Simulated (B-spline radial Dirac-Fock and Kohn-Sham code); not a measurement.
**Two-hole binding energies of Fr**

System: the free francium atom, configuration [Rn] 7p1 (not the ground configuration).

The run's input, task.json:

```json
{"items": [{
  "Z": 87,
  "q": 0,
  "cfg": [[1, 0, 2], [2, 0, 2], [2, 1, 6], [3, 0, 2], [3, 1, 6], [3, 2, 10], [4, 0, 2], [4, 1, 6], [4, 2, 10], [4, 3, 14], [5, 0, 2], [5, 1, 6], [5, 2, 10], [6, 0, 2], [6, 1, 6], [7, 1, 1]],
  "A": 223,
  "rrms": 5.6951,
  "do": ["binding", "quiet", "double"]
}]}
```

Command: `python xray_run.py task.json out`

The computed values come from a B-spline atomic structure program: Dirac-Fock (average of configuration) total-energy differences with a finite nucleus, the Breit interaction including its frequency dependence, and self-energy and vacuum-polarisation corrections. U is the two-hole binding energy less the two single-hole energies, the effective repulsion of the holes after relaxation. Each two-hole energy is an average over J within one jj subconfiguration.

| holes | E(a) (eV) | E(b) (eV) | E(ab) (eV) | U (eV) |
| --- | --- | --- | --- | --- |
| 1s⁻¹ 3p1/2⁻¹ | 101132.1 | 4330.1 | 105628.2 | 166.0 |
| 1s⁻¹ 3p3/2⁻¹ | 101132.1 | 3671.4 | 104936.3 | 132.8 |
| 1s⁻¹ 3d3/2⁻¹ | 101132.1 | 3139.7 | 104400.3 | 128.5 |
| 1s⁻¹ 3d5/2⁻¹ | 101132.1 | 3004.5 | 104257.4 | 120.8 |
| 2s⁻² | 18648.1 | 18648.1 | 37583.5 | 287.2 |
| 2p3/2⁻² | 15033.1 | 15033.1 | 30353.0 | 286.8 |
| 2p1/2⁻¹ 3d3/2⁻¹ | 17908.4 | 3139.7 | 21171.3 | 123.3 |
| 2p3/2⁻¹ 3d3/2⁻¹ | 15033.1 | 3139.7 | 18299.0 | 126.2 |
| 3p1/2⁻¹ 3p3/2⁻¹ | 4330.1 | 3671.4 | 8080.6 | 79.1 |
| 3d3/2⁻² | 3139.7 | 3139.7 | 6372.3 | 92.9 |
| 4d3/2⁻¹ 4d5/2⁻¹ | 611.1 | 579.9 | 1225.2 | 34.2 |
| 4f5/2⁻² | 266.5 | 266.5 | ? | ? |
| 4f5/2⁻¹ 4f7/2⁻¹ | 266.5 | 259.1 | 560.3 | 34.7 |
| 5d3/2⁻¹ 5d5/2⁻¹ | 69.02 | 64.02 | 148.5 | 15.4 |

Q: Give the missing two-hole energy and U.

A: E(ab) = 566.8 eV and U = 33.8 eV.
